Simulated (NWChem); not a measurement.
```tsv
	SMILES	formula	geometry optimised at
A	Cl[SiH2]F	SiH2ClF	B3LYP/6-31G* (spherical d)
B	[SH][Ca][Cl]	CaHSCl	PBE0/def2-SVP
C	CNB(C)Cl	C2H7BClN	PBE0/def2-SVP
D	C#C[Si@@H](N)F	C2H4FNSi	PBE0/def2-SVP
```

Task: Rank by lowest singlet excitation energy, lowest first, as NWChem gives it at B3LYP/6-31+G*, full TDDFT. Flexible species stand in one conformer each, which need not be the lowest.

Result: B (3.16 eV), D (5.84 eV), C (6.17 eV), A (7.49 eV)
